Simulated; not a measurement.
Md68+, 33 electrons, occupied as [Ar] 3d10 4s2 4p3.

All-electron calculation, scalar-relativistic Kohn-Sham, PBEsol, spin-polarised, spherical densities, finite nucleus; open shells are filled with parallel spins first (spin-orbit coupling, left out, can overturn this in heavy ions); Fermi nuclear charge, rms radius 5.89 fm (estimated from 0.836 A^(1/3) + 0.57 fm). Program: a radial shooting solver on a logarithmic mesh with Libxc functionals.

Energy parts (Ry):
part                        energy
total                  -62833.8751
kinetic                 78956.6070
electron-nucleus      -150592.7183
Hartree                  9549.4771
exchange-correlation     -747.2408

Orbitals (lengths in bohr, moments of r in powers of bohr; <r^-3> diverges for s and p1/2):
orbital  occ.  eigenvalue (Ry)      <r^2>       <r^4>  <1/r>  <r^-3>
1s up       1        -11071.01  0.0001988   1.171e-07  146.7       -
1s down     1        -11070.61  0.0001988   1.171e-07  146.7       -
2s up       1        -2408.719   0.002922  0.00001514  34.71       -
2s down     1        -2408.485   0.002922  0.00001514  34.70       -
2p up       3        -1992.445   0.002761  0.00001528  27.31   71720
2p down     3        -1992.117   0.002761  0.00001528  27.31   71700
3s up       1        -850.6198    0.01825   0.0004991  12.87       -
3s down     1        -850.2825    0.01824   0.0004983  12.87       -
3p up       3        -735.8455    0.02012   0.0006249  10.84   18850
3p down     3        -735.4633    0.02010   0.0006232  10.84   18860
3d up       5        -654.0678    0.01666   0.0004704  9.933    1918
3d down     5        -653.7161    0.01664   0.0004687  9.936    1919
4s up       1        -416.4775    0.07035    0.006857  6.262       -
4s down     1        -414.7961    0.07029    0.006854  6.271       -
4p up       3        -373.6357    0.07915    0.008773  5.508    6811
4p down     0        -371.9192    0.07919    0.008792  5.510    6820

The highest occupied level is 4p up at -5083.6 eV. The density falls to 0.001 e/bohr^3 at r = 0.68 bohr. Spin moment in Bohr magnetons: 3. The spin density at the nucleus is -491.2 e/bohr^3 (1s -333.4, 2s 105.0, 3s 33.5, 4s -296.2). Summed over all electrons, <r^2> = 0.7245 bohr^2, which gives a Langevin (diamagnetic) susceptibility term of -0.574 x 10^-6 cm^3/mol.

Run time: the run behind this took 0.17 s on one thread (processor not recorded).
